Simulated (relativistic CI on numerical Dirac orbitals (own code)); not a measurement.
Computed by Dirac-Coulomb-Breit CI, orbitals from a KLI potential per configuration, model QED (radiative potential, 1s self-energy scaled to tabulated hydrogen-like ionisation energies), unscaled Slater integrals (own radial code, finite nucleus).

The strongest absorption lines from the ground level of an ion, among the configurations computed and to levels below about 639 eV (vacuum wavelength in nm, gf): 2.6708 (0.67), 2.7074 (2.6), 3.5126 (4.2), 3.5142 (3), 3.5174 (6.5), 4.1996 (1.3), 6.2281 (5.8), 6.3395 (2.8).

**Question.** Which ion is it?
A. Bh38+
B. Ds43+
C. Bh40+
D. Bh42+

**Answer.** C. Bh40+ has 67 electrons and the ground level 4f¹⁴5s²5p⁵ ²P°3/2; the strongest line goes to 4f¹⁴5s²5p⁴5d ²D5/2. The pattern of lines fixes the number of electrons, and along that sequence the line energies rise steadily with the charge (about as its square where n changes within one kind of shell, about linearly where n is kept but much faster in heavy ions where fine structure, which grows about as Z⁴, sets the gap, and irregularly where shells cross), which fixes Z. Configurations outside the model, such as inner-shell arrays, can give stronger lines. At this charge energies of transitions that change n are usually good to better than 1 %, and those within a shell (Δn = 0) to a few per cent.

LS names give the leading component of a level, which can be under half, so a name can repeat, a term be missing and a line seem to break the LS rules.

The calculation behind this took 1.7 s of wall time on one thread of Arm Neoverse N1. The host was shared with other jobs, which can slow a run.
